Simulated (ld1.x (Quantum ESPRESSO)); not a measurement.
# PBEsol PAW dataset for Fe (Z = 26), non-relativistic all-electron reference.

* Element: iron
* Generator: ld1.x (Quantum ESPRESSO) 7.5
* Type: PAW
* Functional: PBEsol
* Relativity: non-relativistic
* Frozen core: [Ne]
* Valence charge: 16
* Reference configuration: 3s2 3p6 3d6 4s1 4p0 (charge +1)
* Partial waves: 3s (bound): rcut 1.25, rcutus 1.35 bohr; 4s (bound): rcut 1.25, rcutus 1.35 bohr; 3p (bound): rcut 1.20, rcutus 1.35 bohr; 4p (bound, empty): rcut 1.20, rcutus 1.35 bohr; 3d (bound): rcut 0.95, rcutus 1.05 bohr; 3d channel at 3.1 Ry: rcut 0.95, rcutus 1.05 bohr
* Local potential: all-electron potential smoothed inside 1.10 bohr (lloc = -1)
* Core correction: Bessel-smoothed model core, default radius (core density twice the valence density)
* Augmentation charge: PSQ, inside the norm-conserving radii

Problem. Does the generator finish with these settings?

Solution. Yes, a potential is produced and its reference levels are reproduced.

Problem. Is the overlap operator S = 1 + Σ q|β⟩⟨β| positive definite (Bessel basis up to 400 Ry)?

Solution. No: its lowest eigenvalue is -2.436, in the p channel, so the generalised eigenproblem breaks down once the basis is large enough.

Its largest configuration-test error is -97 meV (3s2 3p6 3d6 4s2 4p0). Test run stopped at test 2 of 7 (negative rho).

The ghost test of this file was not conclusive. Its overlap operator is not positive definite in a basis up to 400 Ry (lowest eigenvalue p -2.44), so the file is unfit for use: the generalised eigenproblem breaks down once the basis is large enough, and its test numbers describe a broken file.

The run behind this took 0.84 s on one thread (processor not recorded).
